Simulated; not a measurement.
A set of 12 reactions (isomerisation), with CCSD(T)/CBS values in kJ/mol:

```csv
reaction,ΔE
`N#CC[SiH3]` → `C1=NC[SiH2]1`,113.5
`CC(C)C=N` → `NC1CCC1`,39.2
`N#CS[SiH3]` → `SC1=N[SiH2]1`,118.7
`CCC(C)CS` → `CCC(C)(C)S`,-11.1
`CN[SiH2]NC` → `CN(C)N[SiH3]`,209.2
`C=C[SiH]1CN1` → `C=C=C(N)[SiH3]`,50.1
`C[SiH]1CCO1` → `C/C=C(\O)[SiH3]`,157.9
`N#CS[SiH3]` → `N=C1[SiH2]S1`,59.4
`OC(CF)C(F)F` → `COC(F)C(F)F`,26.9
`C[SiH]1CCO1` → `C=C([SiH3])OC`,201.3
`N#CC[SiH3]` → `[SiH3]C1C=N1`,201.7
`BOC(C)[SiH3]` → `CB(C)O[SiH3]`,-238.6
```

Gas-phase electronic energies from the program, PBE0-D4/def2-TZVP geometries. CCSD(T)/CBS is the MP2 limit (def2-TZVPP, def2-QZVPP) plus CCSD(T) − MP2 in def2-TZVPP, frozen cores. Functionals use def2-TZVPP. B3LYP here is the variant with VWN-RPA as its local correlation; programs differ in this. One conformer a species, not always the lowest.

Q: Give the mean, mean absolute and largest difference (level minus CCSD(T)/CBS, kJ/mol) for: PBE-D4, r2SCAN-D4, B3LYP-D4, ωB97X-V, ωB97M-V, PBE, r2SCAN, PBE0, B3LYP, MP2/def2-TZVPP, CCSD(T)/def2-TZVPP, HF/def2-QZVPP, HF/CBS(def2), CCSD/CBS(def2). (An estimate is asked.)

A: the program gave:
| level | mean | mean absolute | largest |
| --- | --- | --- | --- |
| PBE-D4 | -11.3 | 14.2 | -31.9 |
| r2SCAN-D4 | -6.4 | 6.8 | -23.8 |
| B3LYP-D4 | -3.8 | 7.9 | -19.0 |
| ωB97X-V | -2.0 | 5.4 | -10.3 |
| ωB97M-V | -1.2 | 3.1 | -6.3 |
| PBE | -10.7 | 14.1 | -31.1 |
| r2SCAN | -6.3 | 6.8 | -23.7 |
| PBE0 | -6.8 | 9.6 | -23.4 |
| B3LYP | -2.9 | 8.5 | -20.1 |
| MP2/def2-TZVPP | 4.8 | 7.1 | 15.0 |
| CCSD(T)/def2-TZVPP | 1.5 | 3.9 | 8.9 |
| HF/def2-QZVPP | 9.5 | 19.5 | 43.4 |
| HF/CBS(def2) | 9.5 | 19.4 | 43.3 |
| CCSD/CBS(def2) | 2.4 | 3.3 | 7.1 |

The largest T1 diagnostic in the set is 0.017, for `N=C1[SiH2]S1` (customary mark 0.02).

CCSD(T)/CBS is a level of theory with its own doubt, and the functionals carry their triple-zeta basis error, so these figures describe this set and don't rank the functionals.

Wall times of runs on species here (7 to 18 atoms): PBE-D4/def2-TZVPP single point (21 runs), 0.95 to 5 s each on 2 to 8 threads, plus one NVIDIA H100 GPU for 3 of the runs; PBE0-D4/def2-TZVP vibrational analysis (11 runs), 60 s to 5.7 min each on 2 to 8 threads. They ran on various AMD EPYC, Arm Neoverse and Intel Xeon processors (where recorded). Some hosts and some GPUs were shared with other jobs. The program was a development build.
